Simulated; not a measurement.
Values are calculated unless marked as measured or tabulated.
Correlation energies from several functionals, in hartree. Species: Yb [Xe] 4f14 6s2; Am [Rn] 5f7 7s2. Code: a radial shooting solver on a logarithmic mesh with Libxc functionals. Model: non-relativistic Kohn-Sham, exchange-only PBE, spin-polarised, spherical densities, point nucleus. Every spin shell is full or empty, so the densities are truly spherical. Functionals are evaluated on that one density, not self-consistently.

functional       Yb       Am
PW92        -7.1069  -10.013
VWN5        -7.1365  -10.053
Wigner      -3.7639  -5.0405
PBE         -4.1241  -5.9685
PBEsol      -4.6324  -6.6622
LYP         -3.7344  -5.1552
P86         -4.6506  -6.6993
PW91        -4.4320  -6.3925
AM05        -6.6736  -9.4676
TPSS        -4.1247  -5.9665
SCAN        -4.1951  -6.0384
r2SCAN      -4.2137  -6.0504
Tao-Mo      -4.0253  -5.8520

Time and hardware: of two timed runs behind this, the shorter took 0.44 s of wall time and the longer 0.49 s, on one thread (processor not recorded).
